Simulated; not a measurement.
Consider the hydrogenolysis of a Ga–I bond: `[CH3][Ga]([Cl])[I]` + H₂ → `[CH3][GaH][Cl]` + HI.

Calculated with an electronic-structure code (gas phase, PBE0-D4/def2-TZVP geometries, no zero-point term in ΔE). CCSD(T)/CBS is the MP2 limit (def2-TZVPP, def2-QZVPP) plus CCSD(T) − MP2 in def2-TZVPP, frozen cores. This one scheme is used for every species. DFT in def2-TZVPP. B3LYP here is the variant with VWN-RPA as its local correlation; programs differ in this. Elements past krypton have def2 core potentials. For Ga, I outer-core shells are correlated without core-valence functions, which leaves a few kJ/mol of doubt a bond. Scalar relativity is left out up to krypton.

Question: Is it downhill or uphill in electronic energy at CCSD(T)/CBS, and by how much? (Estimate.)

Answer: Computed: Uphill: ΔE = +29.1 kcal/mol.

Question: What do these levels give: PBE-D4, BLYP-D4, B3LYP-D4, r2SCANh-D4, BLYP, PBE0, B3LYP, LC-ωPBE, CCSD/def2-SVP, CCSD(T)/def2-SVP, MP2/def2-TZVPP, SCS-MP2/def2-QZVPP? (Best estimate.)

Answer: Computed: PBE-D4 28.2, BLYP-D4 28.0, B3LYP-D4 28.1, r2SCANh-D4 29.0, BLYP 25.3, PBE0 27.1, B3LYP 25.7, LC-ωPBE 25.0, CCSD/def2-SVP 26.0, CCSD(T)/def2-SVP 26.7, MP2/def2-TZVPP 31.0, SCS-MP2/def2-QZVPP 29.5 kcal/mol.

Largest T1 diagnostic among the species: 0.011.

In def2-TZVPP, CCSD(T) changes the Hartree–Fock value by +1.7 kcal/mol (the triples alone add +1.1 kcal/mol) and MP2 changes it by +5.1 kcal/mol. From BLYP to BHLYP (50 % exact exchange), in def2-TZVPP and without D4, ΔE moves by +0.7 kcal/mol. Leaving LDA and LC-ωPBE aside and taking each functional with its dispersion term where it has one, the values, not all of them listed here, spread over 4.5 kcal/mol, from B97M-V to r2SCAN0-D4. LDA lies −1.0 kcal/mol from PBE without D4.

Wall times of runs on species here (2 to 7 atoms): BLYP-D4/def2-TZVPP single point (4 runs), 0.1 to 4.9 s each; PBE0-D4/def2-TZVPP single point (4 runs), 0.05 to 11 s each; B97M-V/def2-TZVPP single point (4 runs), 0.15 to 23 s each; PBE0-D4/def2-TZVP vibrational analysis (4 runs), 0.15 s to 4.1 min each. They ran on 2 threads (processor not recorded). The program was a development build.
